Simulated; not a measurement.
Energy profile

The step: CH₅B ([BH2][CH3]) + CO₂ → C₂H₅BO₂ ([BH2][O][C]([CH3])[O]); bonds formed: B1–O5, C2–C6; bonds broken: B1–C2 (atoms numbered as in the saddle structure below).

B1  (-1.009, 0.263, -0.197)
C2  (0.430, -0.761, -0.201)
H3  (-1.822, -0.278, 0.490)
H4  (-1.254, 0.525, -1.337)
O5  (-0.460, 1.540, 0.535)
C6  (0.632, 0.970, 0.623)
O7  (1.730, 1.066, 1.005)
H8  (0.765, -1.288, 0.690)
H9  (1.254, -0.593, -0.892)
H10  (-0.265, -1.442, -0.715)
(Å)

Electronic energies by CCSD(T) at an estimated basis limit (MP2 extrapolated from triple and quadruple zeta, plus CCSD(T) − MP2 in triple zeta), on PBE0-D4/def2-TZVP structures; C₂H₅BO₂, closed shell; no counterpoise correction. Computed with an electronic-structure code (basis: def2-TZVPP and def2-QZVPP); correlated methods freeze the cores. Extrapolation: Hartree–Fock as exp(−7.88 √X), correlation as X^−2.97.

(1) Give the profile in eV, counted from the separated reactants. (An estimate is asked for; the value comes from the calculation.)

The T1 diagnostic stays at or below 0.018.

Results:

(1) Computed:
```tsv
point	eV
separated: CH₅B (linked as [BH2][CH3]; B1, C2, H3, H4, H8, H9, H10; singlet) + CO₂ (linked as [O][C][O]; O5, C6, O7; singlet)	0.000
start structure	-0.088
saddle	1.169
end structure	-0.893
```

For scale, one of the runs: CCSD(T)/def2-TZVPP, 225 basis functions, launched by `dft run in.yaml --threads 4 --pin off --events-out ev --progress --plain --max-ram 9574MiB`. Hardware: 4 CPU threads of an Intel Xeon, shared host. Wall time 100 s; peak host memory 4 GiB.
